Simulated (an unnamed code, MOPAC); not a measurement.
(OHGeO1.5)8 cube, neutral singlet in the gas phase. 

Cartesian coordinates (Å):
```xyz
36

Ge     2.2756     0.0447     1.6655
Ge    -0.0412     2.3308     1.5749
Ge    -2.3090     0.0172     1.6181
Ge    -0.0168    -2.2899     1.6600
Ge     2.3402    -0.0314    -1.5878
Ge     0.0319     2.2578    -1.6883
Ge    -2.2810    -0.0106    -1.6466
Ge     0.0079    -2.3261    -1.5942
O      1.0907     1.1834     2.3224
O      1.6239    -1.6077     1.6397
O      2.8207     0.4927     0.0329
O     -1.6867     1.6815     1.5241
O      0.5411     2.7369    -0.0544
O     -1.1393    -1.0917     2.3458
O     -2.7378    -0.5423    -0.0134
O     -0.4905    -2.8211     0.0397
O      1.1638     1.0679    -2.3451
O      1.6584    -1.6716    -1.5365
O     -1.6343     1.6366    -1.6275
O     -1.1102    -1.1634    -2.3224
O      3.6566     0.1417     2.7602
H      4.4300    -0.2968     2.3562
O     -0.1492     3.7838     2.5700
H      0.7444     4.1386     2.7411
O     -3.7232    -0.0072     2.6722
H     -4.2045     0.8395     2.5998
O     -0.0546    -3.7494     2.6505
H     -0.1435    -3.5085     3.5930
O      3.8294    -0.0230    -2.5338
H      3.6176     0.0421    -3.4852
O      0.0881     3.6393    -2.7837
H     -0.7637     4.1164    -2.7582
O     -3.7024     0.0643    -2.6893
H     -4.0516    -0.8346    -2.8430
O     -0.0546    -3.7402    -2.6484
H      0.3735    -4.4996    -2.2085
```
Charge 0, spin multiplicity 1.

All levels are single points at this geometry (PBE-D3(BJ)/def2-SVP); Pople sets use spherical d functions. Orbital energies aren't observables, and empty levels follow the basis.

```
level                           HOMO (eV)  LUMO (eV)  gap (eV)  dipole (D)  vertical IE, Delta-SCF (eV)
------------------------------  ---------  ---------  --------  ----------  ---------------------------
PBE-D3(BJ)/def2-SVP in unnamed      -7.41      -2.90      4.51        0.01                         9.16
PBE0-D3(BJ)/def2-SVP in unnamed     -9.31      -2.08      7.23        0.02                        10.56
AM1 in MOPAC                       -12.52      -3.33      9.20        0.09                            –
PM3 in MOPAC                       -10.01       0.30     10.31        0.02                            –
PM6 in MOPAC                       -11.87      -2.29      9.58        0.04                            –
PM7 in MOPAC                        -9.89      -1.80      8.09        0.14                            –
```

The unnamed code is a program for electronic structure.
